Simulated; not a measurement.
Species: the astatine ion At2+. Configuration: [Hg] 6p3.

All-electron calculation, scalar-relativistic Kohn-Sham, LDA (Slater exchange, Perdew-Wang correlation), spin-polarised, spherical densities, finite nucleus; open shells are filled with parallel spins first (spin-orbit coupling, left out, can overturn this in heavy ions); Fermi nuclear charge, rms radius 5.5391 fm; hard spherical wall at 2 bohr. Program: a radial shooting solver on a logarithmic mesh with Libxc functionals.

Energy parts (Ry):
part                        energy
total                  -45662.9795
kinetic                 52283.3413
electron-nucleus      -114782.3400
Hartree                 17640.8221
exchange-correlation     -804.8030

Orbitals (lengths in bohr, moments of r in powers of bohr; <r^-3> diverges for s and p1/2):
1s up: occ. 1; eigenvalue (Ry) -7036.576; <1/r> 107.1
1s down: occ. 1; eigenvalue (Ry) -7036.544; <1/r> 107.1
2s up: occ. 1; eigenvalue (Ry) -1273.320; <1/r> 25.19
2s down: occ. 1; eigenvalue (Ry) -1273.302; <1/r> 25.19
2p up: occ. 3; eigenvalue (Ry) -1083.425; <1/r> 21.85; <r^-3> 34140
2p down: occ. 3; eigenvalue (Ry) -1083.400; <1/r> 21.85; <r^-3> 34140
3s up: occ. 1; eigenvalue (Ry) -308.4662; <1/r> 9.327
3s down: occ. 1; eigenvalue (Ry) -308.4451; <1/r> 9.327
3p up: occ. 3; eigenvalue (Ry) -254.5722; <1/r> 8.367; <r^-3> 8024
3p down: occ. 3; eigenvalue (Ry) -254.5492; <1/r> 8.367; <r^-3> 8024
3d up: occ. 5; eigenvalue (Ry) -201.8675; <1/r> 7.830; <r^-3> 951.4
3d down: occ. 5; eigenvalue (Ry) -201.8456; <1/r> 7.830; <r^-3> 951.4
4s up: occ. 1; eigenvalue (Ry) -70.52642; <1/r> 4.034
4s down: occ. 1; eigenvalue (Ry) -70.49351; <1/r> 4.034
4p up: occ. 3; eigenvalue (Ry) -52.89060; <1/r> 3.604; <r^-3> 2011
4p down: occ. 3; eigenvalue (Ry) -52.85540; <1/r> 3.605; <r^-3> 2011
4d up: occ. 5; eigenvalue (Ry) -33.20189; <1/r> 3.244; <r^-3> 212.3
4d down: occ. 5; eigenvalue (Ry) -33.16347; <1/r> 3.245; <r^-3> 212.5
5s up: occ. 1; eigenvalue (Ry) -11.65634; <1/r> 1.710
4f up: occ. 7; eigenvalue (Ry) -11.65212; <1/r> 2.863; <r^-3> 44.35
4f down: occ. 7; eigenvalue (Ry) -11.61081; <1/r> 2.864; <r^-3> 44.41
5s down: occ. 1; eigenvalue (Ry) -11.57743; <1/r> 1.710
5p up: occ. 3; eigenvalue (Ry) -6.70082; <1/r> 1.472; <r^-3> 391.2
5p down: occ. 3; eigenvalue (Ry) -6.61815; <1/r> 1.474; <r^-3> 392.0
5d up: occ. 5; eigenvalue (Ry) -1.01076; <1/r> 1.228; <r^-3> 33.39
5d down: occ. 5; eigenvalue (Ry) -0.90917; <1/r> 1.232; <r^-3> 33.67
6s up: occ. 1; eigenvalue (Ry) 2.75769; <1/r> 1.103
6s down: occ. 1; eigenvalue (Ry) 2.94519; <1/r> 1.107
5f up: occ. 0; eigenvalue (Ry) 4.79849; <1/r> 1.043; <r^-3> 6.358
5f down: occ. 0; eigenvalue (Ry) 4.93504; <1/r> 1.049; <r^-3> 6.445
6p up: occ. 3; eigenvalue (Ry) 5.69823; <1/r> 1.140; <r^-3> 299.6
6p down: occ. 0; eigenvalue (Ry) 5.89292; <1/r> 1.140; <r^-3> 299.8
6d up: occ. 0; eigenvalue (Ry) 10.14599; <1/r> 1.213; <r^-3> 44.06
6d down: occ. 0; eigenvalue (Ry) 10.32875; <1/r> 1.209; <r^-3> 43.81
7s up: occ. 0; eigenvalue (Ry) 19.53843; <1/r> 1.306
7s down: occ. 0; eigenvalue (Ry) 19.67340; <1/r> 1.306

The highest occupied level is 6p up at 77.528 eV. The configuration is held as typed, so some empty levels lie below it. The density falls to 0.001 e/bohr^3 at r = 1.97 bohr. Summed over all electrons, <r^2> = 34.26 bohr^2, which gives a Langevin (diamagnetic) susceptibility term of -27.1 x 10^-6 cm^3/mol. Spin moment in Bohr magnetons: 3. The electron density at the nucleus is 3.792e+06 e/bohr^3 (large components only). The pressure on the wall is 23300 GPa. The spin density at the nucleus is -16.02 e/bohr^3 (1s -7.94, 2s 1.93, 3s 1.69, 4s -0.05, 5s 0.40, 6s -12.05).

Timing: the run behind this took 0.28 s on one thread (processor not recorded).
